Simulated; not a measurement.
Hs XI, 98 electrons, occupied as [Rn] 5f12 (the NIST ground configuration).

Method: scalar-relativistic Kohn-Sham, exchange-only LDA, spin-polarised, spherical densities, point nucleus; open shells are filled with parallel spins first (spin-orbit coupling, left out, can overturn this in heavy ions); computed with a radial shooting solver on a logarithmic mesh with Libxc functionals.

Energy parts (hartree):
total: -42566.5923
kinetic: 55390.5708
electron-nucleus: -112096.4869
Hartree: 14739.2912
exchange: -599.9675

Orbitals (lengths in bohr, moments of r in powers of bohr; <r^-3> diverges for s and p1/2; r(max) is where P^2 peaks):
| orbital | occ. | eigenvalue (hartree) | <r^-3> | r(max) |
|---|---|---|---|---|
| 1s up | 1 | -6438.148 | - | 0.005750 |
| 1s down | 1 | -6438.148 | - | 0.005750 |
| 2s up | 1 | -1292.279 | - | 0.03665 |
| 2s down | 1 | -1292.278 | - | 0.03665 |
| 2p up | 3 | -991.4102 | 97610 | 0.03348 |
| 2p down | 3 | -991.4089 | 97610 | 0.03348 |
| 3s up | 1 | -346.7681 | - | 0.1056 |
| 3s down | 1 | -346.7503 | - | 0.1056 |
| 3p up | 3 | -266.2025 | 25290 | 0.1134 |
| 3p down | 3 | -266.1831 | 25290 | 0.1134 |
| 3d up | 5 | -214.5835 | 2336 | 0.09360 |
| 3d down | 5 | -214.5673 | 2336 | 0.09360 |
| 4s up | 1 | -100.9817 | - | 0.2341 |
| 4s down | 1 | -100.9682 | - | 0.2341 |
| 4p up | 3 | -74.92382 | 7220 | 0.2599 |
| 4p down | 3 | -74.91127 | 7220 | 0.2599 |
| 4d up | 5 | -55.27322 | 625.5 | 0.2624 |
| 4d down | 5 | -55.25927 | 625.6 | 0.2624 |
| 4f up | 7 | -36.46246 | 146.5 | 0.2217 |
| 4f down | 7 | -36.44350 | 146.5 | 0.2217 |
| 5s up | 1 | -29.44501 | - | 0.4687 |
| 5s down | 1 | -29.39415 | - | 0.4685 |
| 5p up | 3 | -20.83476 | 2023 | 0.5339 |
| 5p down | 3 | -20.77377 | 2026 | 0.5336 |
| 5d up | 5 | -13.76603 | 153.5 | 0.5885 |
| 5d down | 5 | -13.70146 | 153.6 | 0.5882 |
| 5f up | 7 | -7.21136 | 25.56 | 0.6603 |
| 5f down | 5 | -7.14958 | 25.51 | 0.6602 |
| 6s up | 1 | -9.31840 | - | 0.9330 |
| 6s down | 1 | -9.27125 | - | 0.9339 |
| 6p up | 3 | -6.89504 | 452.2 | 1.111 |
| 6p down | 3 | -6.86224 | 448.0 | 1.113 |

The highest occupied level is 6p down at -186.73 eV. The density falls to 0.001 e/bohr^3 at r = 2.47 bohr.

The calculation behind this took 0.38 s on one thread (processor not recorded).
